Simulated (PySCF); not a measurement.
Si(All)(F)(H)2, SMILES C=CC[SiH2]F (PBE0/def2-SVP optimised geometry):

```
12

Si    -0.233     0.689     0.000
F     -0.732     2.241     0.000
C     -0.888    -0.178    -1.532
C     -0.578    -1.639    -1.453
C      0.471    -2.244    -2.018
H      1.256     0.689     0.000
H     -0.757     0.044     1.238
H     -1.974     0.003    -1.597
H     -0.422     0.288    -2.416
H     -1.256    -2.241    -0.835
H      1.183    -1.695    -2.643
H      0.649    -3.313    -1.883
```

Calculation: PBE0/def2-TZVP in PySCF.

What are the frontier orbital energies and the dipole moment?

HOMO-2 -9.69 eV, HOMO-1 -9.43 eV, HOMO -7.40 eV, LUMO -0.27 eV, LUMO+1 0.69 eV; dipole moment 1.50 D.

On the same geometry PBE/def2-TZVP run with PySCF gives HOMO-2 -8.26 eV, HOMO-1 -7.99 eV, HOMO -6.29 eV, LUMO -1.24 eV, LUMO+1 -0.24 eV; dipole moment 1.41 D.

Meta-Löwdin charges at PBE0/def2-TZVP: Si1 0.95, F2 -0.51, C3 -0.47, C4 -0.10, C5 -0.28, H6 -0.11, H7 -0.12, H8 0.14, H9 0.13, H10 0.12, H11 0.12, H12 0.13.
